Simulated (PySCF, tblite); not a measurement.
Isomers of C3H12NSi2 (doublet state). Method: GFN2-xTB as coded in tblite; computed harmonic values from a numerical Hessian at the method's own geometry, unscaled. This tight-binding method is rough: wavenumbers can miss measured ones by several per cent, in bad cases by 10 to 20. Modes of hydrogen on silicon can be 10 to 20 % off. One conformer each. Open shells enter through the occupations alone, without spin polarisation, and single modes of such species can be off by tens of per cent.

Electronic energies: B3LYP/pcH-1 single points on the GFN2-xTB geometries (PySCF, gas phase).

```
                SMILES  electronic energy, lowest = 0 (kcal/mol)
[CH2]CN(C)[SiH2][SiH3]                                      23.8
     CCN(C)[SiH][SiH3]                                       3.7
CC[Si@](C)([NH])[SiH3]                                       0.0
```

Q: How do GFN2-xTB zero-point energies change the relative energies?

A: 
```json
{"SMILES": "CC[Si@](C)([NH])[SiH3]", "ZPE (kcal/mol)": "87.4", "of it from modes above 1550 cm⁻¹": "49.2", "electronic (kcal/mol)": "0.0", "with ZPE, lowest = 0 (kcal/mol)": "0.0", "lowest mode (cm⁻¹)": "59", "rings": "0"}
{"SMILES": "CCN(C)[SiH][SiH3]", "ZPE (kcal/mol)": "87.9", "of it from modes above 1550 cm⁻¹": "46.4", "electronic (kcal/mol)": "3.7", "with ZPE, lowest = 0 (kcal/mol)": "4.2", "lowest mode (cm⁻¹)": "32", "rings": "0"}
{"SMILES": "[CH2]CN(C)[SiH2][SiH3]", "ZPE (kcal/mol)": "84.0", "of it from modes above 1550 cm⁻¹": "45.7", "electronic (kcal/mol)": "23.8", "with ZPE, lowest = 0 (kcal/mol)": "20.4", "lowest mode (cm⁻¹)": "37", "rings": "0"}
```

The zero-point energies span 3.9 kcal/mol, from `[CH2]CN(C)[SiH2][SiH3]` to `CCN(C)[SiH][SiH3]`. The order is unchanged.

Q: And how do the electronic energies of GFN2-xTB itself compare?

A: `CC[Si@](C)([NH])[SiH3]` 20.8; `CCN(C)[SiH][SiH3]` 0.0; `[CH2]CN(C)[SiH2][SiH3]` 25.4 kcal/mol, lowest = 0. Against the energies above, taken from the same isomer `CC[Si@](C)([NH])[SiH3]`, the largest difference is 24.5 kcal/mol.

Q: What do entropy and thermal enthalpy add at 298.15 K and 1 bar (rigid rotor, harmonic oscillator, one conformer each)?

A: 
```csv
SMILES,point group,symmetry number,S (cal/(mol K)),H − H(0) (kcal/mol),ZPE + H − H(0) − TS (kcal/mol)
CC[Si@](C)([NH])[SiH3],C1,1,106.3,7.99,63.7
CCN(C)[SiH][SiH3],C1,1,103.7,7.33,64.3
[CH2]CN(C)[SiH2][SiH3],C1,1,104.9,7.58,60.3
```

S holds R ln(2S + 1) for the spin.

Wall-clock times with 18 atoms in the input: PySCF (3 runs), 84 s to 3 min each. They ran on one thread of various AMD EPYC, Arm Neoverse and Intel Xeon processors. Each time covers all that its run computed. The hosts were shared with other jobs.
